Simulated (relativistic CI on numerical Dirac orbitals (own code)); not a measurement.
**Slater and spin-orbit integrals, Hs C**

These numbers are calculated, not measured: Dirac-Coulomb-Breit CI, KLI orbitals optimised for each configuration, a model potential for QED, unscaled Slater integrals (own radial code, finite nucleus).

Slater integrals F^k, G^k are unscaled and averaged over j, outside the closed core 1s2; ζ comes from projecting the Hamiltonian with its Breit term on Σ l·s of the shell.

- 2s2.2p5: ζ(2p) = 4.8416e+07 cm⁻¹; <r>(2p) = 0.04136, <r^2>(2p) = 0.002152 (bohr units).
- 2s2.2p4.3s: F^2(2p,2p) = 2.1629e+06, ζ(2p) = 4.8793e+07, G^1(2p,3s) = 265280 cm⁻¹; <r>(2p) = 0.0412, <r^2>(2p) = 0.002136, <r>(3s) = 0.1052, <r^2>(3s) = 0.01281 (bohr units).
- 2s2.2p4.3p: F^2(2p,2p) = 2.1621e+06, ζ(2p) = 4.8803e+07, F^2(2p,3p) = 649590, G^0(2p,3p) = 296170, G^2(2p,3p) = 294260, ζ(3p) = 1.3933e+07 cm⁻¹; <r>(2p) = 0.04122, <r^2>(2p) = 0.002137, <r>(3p) = 0.1086, <r^2>(3p) = 0.01386 (bohr units).

Averages of the first 10 configurations, taken without configuration mixing, which lowers the lowest level and can move excited configurations by several eV; other configurations of the list can lie among them:

```
Configuration  Parity  States  Average energy above the lowest level (eV)
      2s2.2p5     odd       6                                      3002.3
       2s.2p6    even       2                                      9879.9
   2s2.2p4.3s    even      30                                     23468.3
   2s2.2p4.3p     odd      90                                     25447.3
   2s2.2p4.3d    even     150                                     26847.5
       2p6.3s    even       2                                     37260.1
       2p6.3p     odd       6                                     39212.6
    2s.2p5.3s     odd      24                                     30310.2
       2p6.3d    even      10                                     40616.2
    2s.2p5.3p    even      72                                     32275.9
```

Timing: the calculation behind this took 0.42 s of wall time on one thread (processor not recorded).
